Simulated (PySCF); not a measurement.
Computed IR spectrum (relative IR intensity) of a molecule C6H6O. The structure is a stationary point at PBE-D3(BJ)/def2-SVP. The values are those of a single conformer. Method: PBE-D3(BJ)/def2-SVP run with PySCF 2.14.0. Harmonic, unscaled wavenumbers; measured fundamentals usually lie a few per cent lower.

ν (cm⁻¹): 302 (w), 324 (w), 424 (m), 481 (w), 640 (s), 650 (s), 712 (w), 826 (w), 862 (vw), 881 (s), 934 (m), 960 (m), 964 (m), 1043 (vs), 1067 (vw), 1181 (w), 1239 (m), 1265 (w), 1302 (w), 1366 (w), 1403 (w), 1681 (w), 2166 (w), 2925 (m), 2993 (m), 2996 (w), 3065 (w), 3146 (w), 3409 (vs) (against the strongest line: vs over 80 %, s over 45 %, m over 15 %, w over 4 %, vw less)

### Question
Pick the molecule that these values belong to.
A) Oc1ccccc1
B) C#CCC1=COC1
C) C#CC(C#C)OC
D) C=C1C=CCC1=O

### Answer
B, C#CCC1=COC1
